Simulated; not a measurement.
Harmonic frequencies (cm⁻¹) at PBE0-D4/def2-TZVP from the program: 42, 114, 136, 230, 344, 544, 646, 701, 747, 774, 802, 939, 943, 955, 1089, 1219, 1728, 2241, 2247, 2291, 3472.

Each molecule was computed in one conformer, which needn't be the lowest.

**Question.** Which molecule is it?
A. `N=C(I)O[SiH3]`
B. `O[SiH]1[CH2][AlH]1`
C. `N[Si]1(I)CO1`
D. `C=CC=S`

**Answer.** A.

Wall-clock times of runs on species here: PBE0-D4/def2-TZVP vibrational analysis (4 runs), 96 s to 2.6 min each. They ran on 2 to 4 threads of various Arm Neoverse and Intel Xeon processors. Shared hosts; development build.
